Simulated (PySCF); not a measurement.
C4H6BFO, SMILES CB1CO/C1=C\F.

Coordinates come from a B3LYP-D3(BJ)/def2-SVP optimisation. The structure was generated by enumeration; whether it is a known compound was not checked.

Two levels are set side by side: PBE/def2-TZVP (PySCF) and r2SCAN/def2-TZVP (PySCF). Same geometry, gas phase. Differences are taken from unrounded values.

| quantity | r2SCAN |
|---|---|
| orbital gap (eV) | 3.28 |
| highest occupied level (eV) | -5.60 |
| lowest empty level (eV) | -2.32 |
| dipole moment (D) | 3.02 |
| mean polarisability (bohr³) | 68.0 |

Task: What does PBE give, and how far is it from r2SCAN? (The exact figures need the calculation; the answer reports its results.)

Result: 
| quantity | PBE | PBE minus r2SCAN |
|---|---|---|
| orbital gap (eV) | 2.86 | -0.42 |
| highest occupied level (eV) | -5.41 | 0.19 |
| lowest empty level (eV) | -2.55 | -0.23 |
| dipole moment (D) | 2.80 | -0.22 |
| mean polarisability (bohr³) | 69.9 | 1.9 |

Rough cost on one machine, each run with all the roots and properties that it gave: r2SCAN against PBE about 3 times.
